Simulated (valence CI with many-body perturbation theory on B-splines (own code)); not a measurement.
Values are calculated unless marked as measured or tabulated.
**Level structure of Fl CX**

Level of theory: relativistic CI+MBPT: three valence electrons over a frozen Dirac-Fock core [He], radial functions for each j: 11 s, 11 p, 10 d, 8 f, 5 g, 2 h, with the one-electron correlation potential Σ1, the two-electron term Σ2, the three-electron term Σ3, Breit, model QED; selected CI, second order for the rest, scaled by the run's own slope (own B-spline code, finite nucleus).

No measured spectrum was set against this ion. As an estimate, large intervals hold to a few tenths of a per cent, small ones and those within an open d or f shell to about a per cent. The start configuration was taken from a lighter ion of the sequence.

Levels 46 to 90 of 226, with energies above the lowest level, (2s^2 2p1/2) J=1/2. "Leading %" is the weight of the configuration and term that name the level; weights of strongly mixed levels are sums over their largest components and can fall short. In the jj column 3d3/2^4 stands for four electrons in 3d with j = 3/2.

| No. | Configuration | Term | J | E (× 10³ cm⁻¹) | Leading % | Leading jj | Second component |
| --- | --- | --- | --- | --- | --- | --- | --- |
| 46 | 2s 2p 4s | 4P° | 1/2 | 354220 | 82 | 2s 2p1/2 4s (100 %) | 16 % 2s 2p 4s 2P° |
| 47 | 2s 2p 4s | 4P° | 3/2 | 354490 | 56 | 2s 2p1/2 4s (100 %) | 44 % 2s 2p 4s 2P° |
| 48 | 2s 2p 4p | 4D | 1/2 | 354540 | 70 | 2s 2p1/2 4p1/2 (100 %) | 20 % 2s 2p 4p 2P |
| 49 | 2s 2p 4s | 2P° | 1/2 | 354660 | 93 | 2s 2p1/2 4s (100 %) | 7 % 2s 2p 4s 4P° |
| 50 | 2s 2p 4p | 4D | 3/2 | 354810 | 38 | 2s 2p1/2 4p1/2 (100 %) | 36 % 2s 2p 4p 2D |
| 51 | 2s 2p 4p | 4P | 1/2 | 355070 | 42 | 2s 2p1/2 4p1/2 (100 %) | 31 % 2s 2p 4p 2S |
| 52 | 2p2 4s | 4P | 1/2 | 358560 | 44 | 2p1/2^2 4s (98 %) | 32 % 2p2 4s 2S |
| 53 | 2p2 4p | 2P° | 1/2 | 358840 | 48 | 2p1/2^2 4p1/2 (98 %) | 36 % 2p2 4p 4D° |
| 54 | 2s2 4p | 2P° | 3/2 | 365020 | 97 | 2s^2 4p3/2 (97 %) |  |
| 55 | 2s2 4d | 2D | 3/2 | 365310 | 98 | 2s^2 4d3/2 (98 %) |  |
| 56 | 2s 2p 4p | 4P | 3/2 | 367040 | 31 | 2s 2p1/2 4p3/2 (100 %) | 27 % 2s 2p 4p 4D |
| 57 | 2s 2p 4d | 4F° | 3/2 | 367290 | 56 | 2s 2p1/2 4d3/2 (100 %) | 16 % 2s 2p 4d 2D° |
| 58 | 2s 2p 4p | 2D | 5/2 | 367330 | 44 | 2s 2p1/2 4p3/2 (99 %) | 39 % 2s 2p 4p 4D |
| 59 | 2s 2p 4p | 2D | 3/2 | 367350 | 39 | 2s 2p1/2 4p3/2 (100 %) | 27 % 2s 2p 4p 2P |
| 60 | 2s 2p 4p | 2P | 1/2 | 367350 | 44 | 2s 2p1/2 4p3/2 (100 %) | 22 % 2s 2p 4p 2S |
| 61 | 2s 2p 4d | 2F° | 5/2 | 367560 | 40 | 2s 2p1/2 4d3/2 (100 %) | 34 % 2s 2p 4d 4F° |
| 62 | 2s 2p 4d | 2D° | 3/2 | 367620 | 29 | 2s 2p1/2 4d3/2 (100 %) | 22 % 2s 2p 4d 2P° |
| 63 | 2s 2p 4d | 4D° | 1/2 | 367650 | 51 | 2s 2p1/2 4d3/2 (100 %) | 44 % 2s 2p 4d 2P° |
| 64 | 2s2 4d | 2D | 5/2 | 367910 | 97 | 2s^2 4d5/2 (97 %) |  |
| 65 | 2s2 4f | 2F° | 5/2 | 368010 | 97 | 2s^2 4f5/2 (97 %) |  |
| 66 | 2s 2p 3s | 4P° | 5/2 | 369160 | 100 | 2s 2p3/2 3s (100 %) |  |
| 67 | 2s2 4f | 2F° | 7/2 | 369190 | 98 | 2s^2 4f7/2 (98 %) |  |
| 68 | 2s 2p 3s | 2P° | 3/2 | 369670 | 72 | 2s 2p3/2 3s (100 %) | 27 % 2s 2p 3s 4P° |
| 69 | 2s 2p 4d | 4D° | 5/2 | 369900 | 29 | 2s 2p1/2 4d5/2 (100 %) | 26 % 2s 2p 4d 4P° |
| 70 | 2s 2p 4f | 4G | 5/2 | 369980 | 41 | 2s 2p1/2 4f5/2 (100 %) | 19 % 2s 2p 4f 2D |
| 71 | 2s 2p 4d | 2F° | 7/2 | 370170 | 44 | 2s 2p1/2 4d5/2 (100 %) | 34 % 2s 2p 4d 4F° |
| 72 | 2s 2p 4d | 2F° | 5/2 | 370220 | 36 | 2s 2p1/2 4d5/2 (100 %) | 30 % 2s 2p 4d 2D° |
| 73 | 2s 2p 4d | 2P° | 3/2 | 370240 | 40 | 2s 2p1/2 4d5/2 (99 %) | 28 % 2s 2p 4d 2D° |
| 74 | 2s 2p 4f | 2G | 7/2 | 370260 | 42 | 2s 2p1/2 4f5/2 (100 %) | 31 % 2s 2p 4f 4G |
| 75 | 2s 2p 4f | 4G | 5/2 | 370270 | 32 | 2s 2p1/2 4f5/2 (92 %) | 28 % 2s 2p 4f 2F |
| 76 | 2s 2p 4f | 4F | 3/2 | 370300 | 45 | 2s 2p1/2 4f5/2 (100 %) | 44 % 2s 2p 4f 2D |
| 77 | 2s 2p 3p | 2D | 5/2 | 370400 | 40 | 2s 2p3/2 3p1/2 (90 %) | 35 % 2s 2p 3p 4D |
| 78 | 2s 2p 3p | 4P | 3/2 | 370470 | 44 | 2s 2p3/2 3p1/2 (99 %) | 28 % 2s 2p 3p 4S |
| 79 | 2s 2p 3s | 2P° | 1/2 | 370710 | 89 | 2s 2p3/2 3s (100 %) | 11 % 2s 2p 3s 4P° |
| 80 | 2s 2p 3s | 2P° | 3/2 | 370910 | 82 | 2s 2p3/2 3s (98 %) | 16 % 2s 2p 3s 4P° |
| 81 | 2s 2p 4f | 4F | 7/2 | 371160 | 26 | 2s 2p1/2 4f7/2 (100 %) | 26 % 2s 2p 4f 4D |
| 82 | 2p2 4p | 2P° | 3/2 | 371340 | 37 | 2p1/2^2 4p3/2 (96 %) | 18 % 2p2 4p 4D° |
| 83 | 2s 2p 4f | 2G | 9/2 | 371450 | 44 | 2s 2p1/2 4f7/2 (100 %) | 31 % 2s 2p 4f 4G |
| 84 | 2s 2p 4f | 2F | 7/2 | 371460 | 31 | 2s 2p1/2 4f7/2 (100 %) | 29 % 2s 2p 4f 4D |
| 85 | 2s 2p 4f | 2D | 5/2 | 371470 | 42 | 2s 2p1/2 4f7/2 (100 %) | 26 % 2s 2p 4f 2F |
| 86 | 2p2 4d | 2D | 3/2 | 371560 | 44 | 2p1/2^2 4d3/2 (97 %) | 30 % 2p2 4d 4F |
| 87 | 2s 2p 3p | 2P | 1/2 | 371790 | 44 | 2s 2p3/2 3p1/2 (96 %) | 21 % 2s 2p 3p 2S |
| 88 | 2s 2p 3p | 2D | 3/2 | 371810 | 58 | 2s 2p3/2 3p1/2 (97 %) | 18 % 2s 2p 3p 4D |
| 89 | 2p2 3s | 4P | 3/2 | 372900 | 88 | 2p1/2 2p3/2 3s (99 %) | 7 % 2p2 3s 2P |
| 90 | 2p2 3s | 2D | 5/2 | 372950 | 66 | 2p1/2 2p3/2 3s (99 %) | 33 % 2p2 3s 4P |

Run time: the calculation behind this took 2.1 min on one thread of Arm Neoverse V1. The host was shared, so the time is rough.
